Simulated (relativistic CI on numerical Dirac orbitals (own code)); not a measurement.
Computed by Dirac-Coulomb-Breit CI, separate exchange-only KLI orbitals for each configuration, model QED, unscaled Slater integrals (own radial code, finite nucleus).

The strongest absorption lines from the ground level of an ion, among the configurations computed and to levels below about 98.6 eV (vacuum wavelength in nm, gf): 12.590 (0.42), 12.614 (0.099), 13.164 (0.12), 13.172 (0.25), 13.220 (0.54), 13.285 (0.78), 13.310 (0.17), 13.436 (0.17).

(1) Which ion is it?
A. Fr¹²⁺
B. Fr¹⁴⁺
C. Bi¹⁰⁺
D. Pa¹⁸⁺

## Answers

(1) B. Fr¹⁴⁺ has 73 electrons and the ground level 5s²5p⁶5d⁵ ⁶S5/2; the strongest line goes to 5s²5p⁶5d⁴6p ⁴D°7/2. The pattern of lines fixes the number of electrons, and along that sequence the line energies rise steadily with the charge (about as its square where n changes within one kind of shell, about linearly where n is kept but much faster in heavy ions where fine structure, which grows about as Z⁴, sets the gap, and irregularly where shells cross), which fixes Z. Configurations outside the model, such as inner-shell arrays, can give stronger lines. At this charge energies of transitions that change n are usually good to better than 1 %, and those within a shell (Δn = 0) to a few per cent. Terms inside the open d or f shell come out 10 to 20 % too wide with unscaled integrals. Levels and lines within the n = 5 or 6 shells can be off by up to 10 % or somewhat more, and those that change n by about 2 %, since core polarisation is missing.

LS names give the leading component of a level, which can be under half, so a name can repeat, a term be missing and a line seem to break the LS rules.

The run behind this took 2.4 s (wall time) on one thread of Intel Xeon Platinum 8375C (Ice Lake). The host was shared with other jobs, which can slow a run.
